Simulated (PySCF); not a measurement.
## Rn³⁺ (radon, charge +3): UHF calculation

Configuration: [Xe] 4f14 5d10 6s2 6p3, high-spin 4S determinant. Computed with PySCF 2.14 in ANO-RCC-VTZP (8s7p5d3f2g, 93 functions), with scalar relativity by spin-free X2C-1e.

| Property | Result |
| --- | --- |
| Total energy | -23552.884634 hartree |
| One-electron energy | -32035.5093 hartree |
| Hartree (Coulomb) energy | 8905.7237 hartree |
| Exchange energy | -423.0990 hartree |
| ⟨S²⟩ | 3.7529 |
| ⟨L²⟩ | 0.000 |
| Sum of ⟨r⟩ | 43.52 bohr |
| Sum of ⟨r²⟩ | 48.79 bohr² |
| Langevin diamagnetic susceptibility | -38.6 ×10⁻⁶ cm³/mol |

| shell | electrons | mean orbital energy (eV) | rms radius, mean of both spins (bohr) |
| --- | --- | --- | --- |
| 1s α | 1 | -98976.3 | 0.0169 |
| 1s β | 1 | -98976.2 | 0.0169 |
| 2s α | 1 | -18214.8 | 0.0683 |
| 2s β | 1 | -18214.8 | 0.0683 |
| 2p α | 3 | -15546.5 | 0.0635 |
| 2p β | 3 | -15546.4 | 0.0635 |
| 3s α | 1 | -4569.0 | 0.174 |
| 3s β | 1 | -4568.9 | 0.174 |
| 3p α | 3 | -3800.1 | 0.178 |
| 3p β | 3 | -3799.9 | 0.178 |
| 3d α | 5 | -3016.5 | 0.163 |
| 3d β | 5 | -3016.5 | 0.163 |
| 4s α | 1 | -1155.6 | 0.379 |
| 4s β | 1 | -1155.3 | 0.379 |
| 4p α | 3 | -898.41 | 0.404 |
| 4p β | 3 | -898.07 | 0.404 |
| 4d α | 5 | -600.10 | 0.427 |
| 4d β | 5 | -599.95 | 0.427 |
| 4f α | 7 | -278.14 | 0.441 |
| 4f β | 7 | -278.01 | 0.441 |
| 5s α | 1 | -260.48 | 0.820 |
| 5s β | 1 | -259.66 | 0.820 |
| 5p α | 3 | -182.29 | 0.924 |
| 5p β | 3 | -181.49 | 0.924 |
| 5d α | 5 | -88.261 | 1.14 |
| 5d β | 5 | -87.510 | 1.14 |
| 6s α | 1 | -60.357 | 1.91 |
| 6s β | 1 | -52.481 | 1.91 |
| 6p α | 3 | -40.697 | 2.28 |

Spin-orbit coupling, which splits the p, d and f shells strongly at this Z, is absent. Spin-orbit coupling is strong in this species (close to jj coupling), so the high-spin LS determinant is a model state, not a physical level.

Densities and radii are taken from the X2C orbitals without a picture-change correction, which distorts them close to the nucleus.

Spin-orbit constants ζ (cm⁻¹) from the X2C one-electron operator on these orbitals: bare nucleus, nucleus screened by l(l+1)(2l+1)/3 electrons, and screened by the Breit-Pauli mean field of the electrons.

```json
{"shell": "2p", "bare": "13480000", "screened nucleus": "13160000", "mean field": "n/a"}
{"shell": "3p", "bare": "3083000", "screened nucleus": "3011000", "mean field": "n/a"}
{"shell": "3d", "bare": "468200", "screened nucleus": "413800", "mean field": "n/a"}
{"shell": "4p", "bare": "771900", "screened nucleus": "753900", "mean field": "n/a"}
{"shell": "4d", "bare": "106100", "screened nucleus": "93790", "mean field": "n/a"}
{"shell": "4f", "bare": "23600", "screened nucleus": "15920", "mean field": "n/a"}
{"shell": "5p", "bare": "153400", "screened nucleus": "149800", "mean field": "n/a"}
{"shell": "5d", "bare": "15600", "screened nucleus": "13780", "mean field": "n/a"}
{"shell": "6p", "bare": "21800", "screened nucleus": "21290", "mean field": "n/a"}
```
